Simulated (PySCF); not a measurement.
**Cost of excited-state runs on `CC[P](CC)(CC)->[Rh](<-[C-]#[O+])(<-[C-]#[O+])<-[C-]#[O+]`, C9H15O3PRh, doublet**

Geometry (Å), atoms numbered from 1 in this order:
```xyz
29

Rh   -0.051   -0.003   -2.234
P     0.024    0.146    0.041
C     0.174   -1.440    0.972
C     1.452   -2.170    0.580
C     1.345    1.205    0.786
C     1.396    1.271    2.308
C    -1.508    0.871    0.791
C    -2.740    0.415    0.018
H     0.137   -1.249    2.048
H    -0.698   -2.045    0.707
H     2.329   -1.656    0.968
H     1.452   -3.188    0.964
H     1.535   -2.209   -0.510
H     1.187    2.207    0.376
H     2.300    0.845    0.389
H     0.447    1.603    2.720
H     1.647    0.306    2.739
H     2.162    1.982    2.613
H    -1.585    0.590    1.844
H    -1.414    1.959    0.722
H    -2.907   -0.653    0.146
H    -3.629    0.945    0.352
H    -2.592    0.612   -1.054
C    -0.113   -0.126   -4.103
O    -0.155   -0.204   -5.253
C     0.717    1.697   -2.361
O     1.208    2.744   -2.427
C    -0.825   -1.700   -2.110
O    -1.297   -2.755   -2.032
```

PySCF with density fitting, on 2 threads of an Arm Neoverse N1, shared host. Command: `OMP_NUM_THREADS=2 python excited_run.py task.json out`

Q: How long does each of these runs take, and how much memory?
- open-shell absorption, BP86/def2-SVP (def2-TZVP on Rh); 15 states; Tamm-Dancoff
- open-shell absorption, BP86/def2-SVP (def2-TZVP on Rh); 10 states; full response

A: 
```tsv
run	level	basis functions	wall time	peak memory (GiB)
open-shell absorption	BP86/def2-SVP (def2-TZVP on Rh)	301	16 min	1.6
open-shell absorption	BP86/def2-SVP (def2-TZVP on Rh)	301	18 min	1.6
```
Times from a shared host are rough.
